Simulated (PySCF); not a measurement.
Isomers of C5H8N2S.

All values: PBE0/def2-SVPD (PySCF) at GFN2-xTB geometries, gas phase, one conformer each. Core orbitals are frozen in the response; Δα² is half the sum of the squared differences of the principal polarisabilities.

Task: Rank by polarisability anisotropy Δα, lowest first.
A. `[CH3:1][CH2:2][CH2:3][c:4]1[cH:5][n:6][s:7][n:8]1` with C1–C2–C3–C4 -66°, C2–C3–C4–C5 -75°
B. `[CH3:1][CH:2]([CH3:3])[c:4]1[n:5][n:6][cH:7][s:8]1` with C1–C2–C4–N5 -61°
C. `[CH3:1][CH2:2][c:3]1[n:4][s:5][n:6][c:7]1[CH3:8]` with C1–C2–C3–N4 90°
D. `[CH3:1][CH2:2][CH2:3][c:4]1[n:5][cH:6][n:7][s:8]1` with C1–C2–C3–C4 65°, C2–C3–C4–N5 -134°

Result: D (4.42 Å³), B (4.89 Å³), A (5.40 Å³), C (6.01 Å³).

Task: Rank by HOMO–LUMO gap, highest first.
A. `[CH3:1][CH2:2][CH2:3][c:4]1[cH:5][n:6][s:7][n:8]1` with C1–C2–C3–C4 -66°, C2–C3–C4–C5 -75°
B. `[CH3:1][CH:2]([CH3:3])[c:4]1[n:5][cH:6][n:7][s:8]1` with C1–C2–C4–N5 -56°
C. `[CH3:1][CH:2]([CH3:3])[c:4]1[n:5][n:6][cH:7][s:8]1` with C1–C2–C4–N5 -61°

Result: B (6.60 eV), C (6.34 eV), A (6.22 eV).

All values together:

| SMILES | μ (D) | HOMO (eV) | LUMO (eV) | α (Å³) | Δα (Å³) |
| --- | --- | --- | --- | --- | --- |
| CCCc1cnsn1 | 2.16 | -7.67 | -1.46 | 12.95 | 5.40 |
| CCCc1ncns1 | 2.44 | -7.75 | -1.26 | 12.87 | 4.42 |
| CC(C)c1ncns1 | 2.29 | -7.79 | -1.19 | 13.00 | 4.50 |
| CC(C)c1nncs1 | 3.03 | -7.44 | -1.10 | 13.12 | 4.89 |
| CCc1nsnc1C | 2.52 | -7.37 | -1.26 | 13.16 | 6.01 |

Conformers: `[CH3:1][CH2:2][CH2:3][c:4]1[cH:5][n:6][s:7][n:8]1` with C1–C2–C3–C4 -66°, C2–C3–C4–C5 -75°; `[CH3:1][CH2:2][CH2:3][c:4]1[n:5][cH:6][n:7][s:8]1` with C1–C2–C3–C4 65°, C2–C3–C4–N5 -134°; `[CH3:1][CH:2]([CH3:3])[c:4]1[n:5][cH:6][n:7][s:8]1` with C1–C2–C4–N5 -56°; `[CH3:1][CH:2]([CH3:3])[c:4]1[n:5][n:6][cH:7][s:8]1` with C1–C2–C4–N5 -61°; `[CH3:1][CH2:2][c:3]1[n:4][s:5][n:6][c:7]1[CH3:8]` with C1–C2–C3–N4 90°.

Cost: 5 timed runs behind this (TDDFT PBE0/def2-SVPD; inputs of 16 atoms) took 41 to 76 s of wall time each (median 49 s), on one thread of Arm Neoverse V1 or Intel Xeon Platinum 8259CL (where recorded). Some hosts were shared with other jobs, which can slow a run.
